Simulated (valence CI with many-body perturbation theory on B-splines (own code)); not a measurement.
**Cf XXVIII: one-electron terms**

Calculated by relativistic CI+MBPT: three valence electrons over a frozen Dirac-Fock core [Xe] 4f14, a basis of 7 s, 7 p, 8 d, 6 f, 4 g, 1 h functions for each j, with the one-electron correlation potential Σ1, the two-electron term Σ2, the three-electron term Σ3, Breit, model QED; selected CI, second order for the rest, scaled by the run's own slope (own B-spline code, finite nucleus).

No measured spectrum was set against this ion. As an estimate, large intervals hold to a few tenths of a per cent, small ones and those within an open d or f shell to about a per cent. Excitations out of the core, of the other parity, are not computed and may begin above about 93.9 eV (a cautious bound); beyond it only levels of the ground parity were kept, without lifetimes.

These are the spectroscopic orbitals of the CI (the correlating ones are not listed), shaped by the core and the other valence electrons. h is the expectation value of the core's Dirac-Fock operator, without the valence repulsion; Σ1 is computed up to l = 3 at one energy for each symmetry, that of its lowest orbital but kept below the first core excitation, so for empty shells it is not the orbital's own correlation shift; Breit and QED include the response of the core.

```csv
Orbital,h (hartree),Σ1 (cm⁻¹),Breit (cm⁻¹),QED (cm⁻¹),⟨r⟩ (bohr)
6s1/2,-24.016,-15302,3831,3200,0.9803
7s1/2,-15.707,-5971,2013,1679,1.494
8s1/2,-11.11,-3116,1171,992,2.114
6p1/2,-22.629,-14423,5827,358,1.013
7p1/2,-14.956,-5986,3139,196,1.541
8p1/2,-10.655,-3197,1835,118,2.176
6p3/2,-21.065,-10636,2661,494,1.094
7p3/2,-14.116,-4767,1484,277,1.635
8p3/2,-10.149,-2637,1049,169,2.287
5d3/2,-31.121,-19849,4724,-654,0.6676
6d3/2,-18.882,-9284,2115,-215,1.154
7d3/2,-12.898,-4611,1180,-115,1.730
5d5/2,-30.472,-18389,2659,-323,0.6842
6d5/2,-18.585,-9161,1274,-81.4,1.174
7d5/2,-12.733,-4583,741,-42.0,1.754
5f5/2,-24.788,-33604,648,-531,0.7403
6f5/2,-15.974,-9900,430,-213,1.275
5f7/2,-24.634,-29493,-244,-410,0.7470
6f7/2,-15.894,-9445,5.6,-159,1.282
5g7/2,-19.464,,-500,-240,0.8177
5g9/2,-19.453,,-780,-217,0.8193
```

Among the shells of the start configuration 5d3, Σ1 is largest in size for 5d3/2, where it is 0.29 % of h.

Lowest root of each symmetry, sizes in configuration state functions:

```
   J  Parity  Roots  Reference  Variational  Second order  Change by selected CI (cm⁻¹)  Change by second order (cm⁻¹)
 1/2    even      4         66         3015          6915                         -1798                             -1
 3/2    even      7        113         5086         14116                         -1950                             -1
 5/2    even      8        132         6216         17862                         -1295                             -1
 7/2    even      5        120         5844         16900                         -1669                             -1
 9/2    even      4         97         4937         15351                         -1708                             -1
11/2    even      1         60         2520          9432                         -1745                             -2
 1/2     odd      6         75         4334          5812                         -1419                             -1
 3/2     odd     10        133         7469          9197                         -1597                             -1
 5/2     odd     12        156         8946         12440                         -2381                             -1
 7/2     odd     11        151         9024         13924                         -1049                             -1
 9/2     odd     10        123         8104         13344                         -1204                             -1
11/2     odd      7         88         6253         13621                         -1291                             -1
13/2     odd      4         54         4271          8918                          -933                             -1
15/2     odd      2         32         2039          6482                         -1693                             -1
```

The run behind this took 74 s on one thread of Intel Xeon at 2.3 GHz. The host was shared with other jobs.
